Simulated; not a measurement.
Zn II, configuration [Ar] 3d10 4s1. Method: Dirac Kohn-Sham, revPBE, spin-unpolarised, spherical densities, point nucleus; computed with a radial shooting solver on a logarithmic mesh with Libxc functionals.

Normalised radial functions P(r) = r R(r) (large component), r in bohr:

```
   r/bohr * 2p3/2 (the largest magnitude, 2.17, reaches the edge; | marks zero)
   0.0022 *
   0.0025 *
 0.002864 *
 0.003281 *
 0.003759 *
 0.004307 *
 0.004934 *
 0.005608 |*
 0.006425 |*
 0.007361 |*
 0.008434 |*
 0.009662 | *
  0.01107 | *
  0.01258 |  *
  0.01441 |  *
  0.01651 |   *
  0.01892 |    *
  0.02168 |      *
  0.02483 |        *
  0.02823 |          *
  0.03234 |            *
  0.03705 |               *
  0.04245 |                  *
  0.04863 |                      *
  0.05527 |                          *
  0.06332 |                               *
  0.07255 |                                    *
  0.08312 |                                         *
  0.09523 |                                             *
   0.1091 |                                                 *
    0.124 |                                                    *
   0.1421 |                                                      *
   0.1628 |                                                      *
   0.1865 |                                                    *
   0.2136 |                                                *
   0.2448 |                                           *
   0.2782 |                                     *
   0.3187 |                             *
   0.3651 |                      *
   0.4183 |               *
   0.4793 |         *
   0.5447 |     *
   0.6241 |  *
    0.715 | *
   0.8191 |*
   0.9385 *
    1.075 *
    1.222 *
      1.4 *
    1.604 *
    1.838 *
    2.105 *
    2.412 *
    2.741 *
    3.141 *
    3.598 *
    4.123 *
    4.723 *
    5.411 *
     6.15 *
    7.046 *
    8.073 *
```

2p3/2: eigenvalue -1005.2 eV, 0 radial nodes, <r> = 0.199 bohr, 90 % of the charge inside 0.326 bohr.

Timing: the calculation behind this took 0.14 s on one thread of Arm Neoverse N1. The host was shared, so the time is rough.
